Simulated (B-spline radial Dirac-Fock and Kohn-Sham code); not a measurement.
**Compton profile of Sg⁹⁹⁺**

System: Sg⁹⁹⁺ in the configuration 1s2 2s2 2p3 (predicted ground configuration).

Input of the calculation (task.json; shells as n, l, electrons):

```json
{"items": [{
  "Z": 106,
  "q": 99,
  "cfg": [[1, 0, 2], [2, 0, 2], [2, 1, 3]],
  "A": 269,
  "rrms": 5.9666,
  "do": ["scatter"],
  "s": [0.0, 0.05, 0.1, 0.15, 0.2, 0.25, 0.3, 0.35, 0.4, 0.45, 0.5, 0.6, 0.7, 0.8, 0.9, 1.0, 1.1, 1.2, 1.4, 1.6, 1.8, 2.0, 2.5, 3.0, 3.5, 4.0, 5.0, 6.0],
  "pz": [0, 0.1, 0.2, 0.3, 0.4, 0.5, 0.6, 0.8, 1.0, 1.2, 1.4, 1.6, 1.8, 2.0, 2.5, 3.0, 4.0, 5.0, 7.0, 10.0, 15.0, 20.0, 30.0, 40.0, 60.0, 100.0],
  "hv_scatter": [8047.8, 10000, 17479.3, 20000, 30000, 50000, 100000, 1000000]
}]}
```

Run with: `python xray_run.py task.json out`

Calculated with a radial atomic solver, using the impulse approximation on Dirac-Fock densities. pz is in atomic units of momentum; subshell profiles are per electron, for a selection of subshells; open shells are spread over both j values by their weights.

```
 pz   J total  J 1s1/2   J 2p1/2   J 2p3/2
  0   0.08731  0.00579   0.00967    0.0124
1.6   0.08711  0.00579   0.00967    0.0124
1.8   0.08706  0.00579   0.00967    0.0124
  2   0.08700  0.00578   0.00967    0.0124
2.5   0.08683  0.00578   0.00967    0.0124
  3   0.08662  0.00578   0.00967    0.0124
  4   0.08608  0.00577   0.00967    0.0124
  5   0.08540  0.00576   0.00967    0.0124
  7   0.08362  0.00574   0.00966    0.0124
 10   0.07999  0.00569   0.00962    0.0123
 15   0.07188  0.00556   0.00944    0.0118
 20   0.06227  0.00540   0.00906    0.0110
 30   0.04316  0.00496   0.00765   0.00819
 40   0.02869  0.00444   0.00579   0.00526
 60   0.01391  0.00334   0.00276   0.00172
100  0.005131  0.00168  0.000576  0.000184
```

J(0) = 0.08731. The 2s1/2 subshell gives the largest part, 47 %.

Mean momentum ⟨p⟩ by subshell (a.u.): 1s1/2 152, 2s1/2 55.1, 2p1/2 70.2, 2p3/2 50.6.
